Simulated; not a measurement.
Reactions of `C#C[SiH2]F`.

Program: an electronic-structure code. Geometries: PBE0-D4/def2-TZVP. ΔE: electronic, gas phase. CBS: MP2 limit from def2 TZ/QZ plus the TZ coupled-cluster correction, frozen cores. This one scheme is used for every species. Elements past krypton have def2 core potentials. For Ga, Sn outer-core shells are correlated without core-valence functions, which leaves a few kJ/mol of doubt a bond. Scalar relativity is left out up to krypton. Each species was taken in one conformer, which may not be the lowest. Close contacts that the SMILES don't draw, and that count in the energies: S···Ga 2.77 Å in `[F][GaH][CH2]S`; Ga···S 2.62 Å in `S[CH2][GaH2]`.

Task: Order these by ΔE at CCSD(T)/CBS, lowest first. (Best estimate.)
A. `C#C[SiH2]F` + `[CH3][AlH][OH]` → `C#C[O][AlH][CH3]` + `F[SiH3]`
B. `C#C[SiH2]F` + `[F][GaH][CH2]S` → `C#C[SiH](F)F` + `S[CH2][GaH2]`
C. `C#C[SiH2]F` + `N[SiH2][SiH2]Cl` → `F[SiH2][SiH2]Cl` + `C#C[SiH2]N`
D. `C#C[SiH2]F` + `N#CC=C=O` → `C#C[SiH2]C#N` + `O=C=CF`
E. `C#C[SiH2]F` + `C[CH2][SnH3]` → `C#C[CH](C)[SnH3]` + `F[SiH3]`
F. `C#C[SiH2]F` + `CNCOC` → `COC[SiH2]F` + `C#CNC`
G. `C#C[SiH2]F` + `CO[SiH2]S` → `CO[SiH2]S[SiH2]F` + `C#C`

Result: B (-14.8 kcal/mol), G (-7.9 kcal/mol), C (+1.2 kcal/mol), E (+12.7 kcal/mol), F (+18.8 kcal/mol), A (+29.8 kcal/mol), D (+56.3 kcal/mol).

Largest T1 diagnostic: 0.017, for `N#CC=C=O`.

Wall times of runs on species here: PBE0-D4/def2-TZVP vibrational analysis (17 runs), 6 s to 4.4 min each. They ran on 2 to 4 threads of various AMD EPYC, Arm Neoverse and Intel Xeon processors (where recorded), plus one NVIDIA H100 GPU for one of the runs. Some shared hosts and GPUs; development build.
